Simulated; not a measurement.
A set of 12 reactions (redistribution), with CCSD(T)/CBS values in kJ/mol:

```json
{"reaction": "`[OH][Ga]([Br])[O][SiH3]` + `C[O][Hf]([Cl])([Cl])[Cl]` → `[SiH3][O][Hf]([Cl])([Cl])[Cl]` + `C[O][Ga]([OH])[Br]`", "ΔE": "5.9"}
{"reaction": "`[NH2][GaH][OH]` + `C[N](C)[InH2]` → `C[N](C)[Ga]([NH2])[OH]` + `[InH3]`", "ΔE": "2.6"}
{"reaction": "`FCO[SiH2]F` + `[CH3][In]([F])[SeH]` → `FCO[SiH2][SeH]` + `[CH3][In]([F])[F]`", "ΔE": "131.8"}
{"reaction": "`[GeH3][SeH]` + `[SiH3][SiH2][GeH2][SiH2][GeH3]` → `[SiH3][SeH]` + `[GeH3][SiH2][GeH2][SiH2][GeH3]`", "ΔE": "-21.2"}
{"reaction": "`[CH3][Cd][CH3]` + `C[CH](C)[SnH3]` → `[CH3][Cd][CH](C)C` + `[CH3][SnH3]`", "ΔE": "14.4"}
{"reaction": "`O=C[SiH](O)Cl` + `C[SiH2][GeH2][OH]` → `[OH][GeH2][SiH](O)Cl` + `C[SiH2]C=O`", "ΔE": "3.6"}
{"reaction": "`[CH3][GaH][SH]` + `[SiH3][CH2][AlH][S][SiH3]` → `[SiH3][CH2][GaH][SH]` + `[CH3][AlH][S][SiH3]`", "ΔE": "0.9"}
{"reaction": "`[CH3][SnH]([F])[SiH2]F` + `C[N](C)[SnH]([N](C)C)[N](C)C` → `[CH3][SnH2][SiH2]F` + `C[N](C)[Sn]([F])([N](C)C)[N](C)C`", "ΔE": "-10.9"}
{"reaction": "`[SiH3]N[SiH3]` + `CO[Si](C)(N)O` → `CO[Si](N)(O)[SiH3]` + `CN[SiH3]`", "ΔE": "153.0"}
{"reaction": "`C[O][V](=[O])([OH])[OH]` + `[Cl][GaH2]` → `[O]=[V]([OH])([OH])[Cl]` + `C[O][GaH2]`", "ΔE": "44.1"}
{"reaction": "`[SH][Zn][Cl]` + `NB(O)CO` → `[OH][Zn][SH]` + `NB(Cl)CO`", "ΔE": "110.0"}
{"reaction": "`C[SiH](O)C=O` + `C=C[SiH2][SiH2]S` → `C[SiH](S)C=O` + `C=C[SiH2][SiH2]O`", "ΔE": "17.3"}
```

Calculated with an electronic-structure code (gas phase, PBE0-D4/def2-TZVP geometries, no zero-point term in ΔE). CBS: MP2 limit from def2 TZ/QZ plus the TZ coupled-cluster correction, frozen cores. This one scheme is used for every species. DFT in def2-TZVPP. B3LYP here is the variant with VWN-RPA as its local correlation; programs differ in this. Elements past krypton have def2 core potentials. For Br, Cd, Ga, Ge, Hf, In, Se, Sn, V outer-core shells are correlated without core-valence functions, which leaves a few kJ/mol of doubt a bond. Scalar relativity is left out up to krypton. Each species was taken in one conformer, which may not be the lowest.

Give the mean, mean absolute and largest difference (level minus CCSD(T)/CBS, kJ/mol) for: PBE-D4, PBE0-D4, B3LYP-D4, ωB97M-V, PBE, PBE0, B3LYP, HF/def2-TZVPP, MP2/def2-TZVPP, CCSD/def2-TZVPP, CCSD(T)/def2-TZVPP, HF/def2-QZVPP, HF/CBS(def2), MP2/CBS(def2). (An estimate is asked.)

The program gave:
```csv
level,mean,mean absolute,largest
PBE-D4,-4.1,6.4,-27.3
PBE0-D4,-1.6,3.9,-16.8
B3LYP-D4,-1.1,3.1,-9.2
ωB97M-V,-0.1,1.8,-7.4
PBE,-3.8,6.4,-27.7
PBE0,-1.3,3.7,-17.0
B3LYP,-0.5,3.2,-9.8
HF/def2-TZVPP,4.4,10.3,30.9
MP2/def2-TZVPP,-1.6,4.6,-20.7
CCSD/def2-TZVPP,-0.2,2.7,-10.3
CCSD(T)/def2-TZVPP,-1.0,2.6,-6.9
HF/def2-QZVPP,4.4,10.1,30.9
HF/CBS(def2),4.4,10.1,30.9
MP2/CBS(def2),-0.6,4.0,-17.0
```

The largest T1 diagnostic in the set is 0.032, for `[O]=[V]([OH])([OH])[Cl]` (customary mark 0.02).

CCSD(T)/CBS is a level of theory with its own doubt, and the functionals carry their triple-zeta basis error, so these figures describe this set and don't rank the functionals.

Wall-clock times of runs on species here (4 to 29 atoms): PBE-D4/def2-TZVPP single point (48 runs), 0.5 to 10 s each on 2 to 11 threads, plus one NVIDIA H100 GPU for 10 of the runs; B3LYP-D4/def2-TZVPP single point (48 runs), 0.8 to 19 s each on 2 to 11 threads, plus one NVIDIA H100 GPU for 10 of the runs; wB97M-V/def2-TZVPP single point (48 runs), 2.2 to 46 s each on 2 to 11 threads, plus one NVIDIA H100 GPU for 10 of the runs; MP2/def2-QZVPP single point (41 runs), 3.1 to 60 s each on 2 to 11 threads, plus one NVIDIA H100 GPU for 13 of the runs; PBE0-D4/def2-TZVP relaxation (48 runs), 2.7 s to 4 min each on 2 to 11 threads, plus one NVIDIA H100 GPU for 15 of the runs; PBE0-D4/def2-TZVP vibrational analysis (31 runs), 6 s to 9.2 min each on 2 to 4 threads, plus one NVIDIA H100 GPU for 5 of the runs. They ran on various AMD EPYC, Arm Neoverse and Intel Xeon processors (where recorded). Some hosts and some GPUs were shared, so the times are rough. The program was a development build.
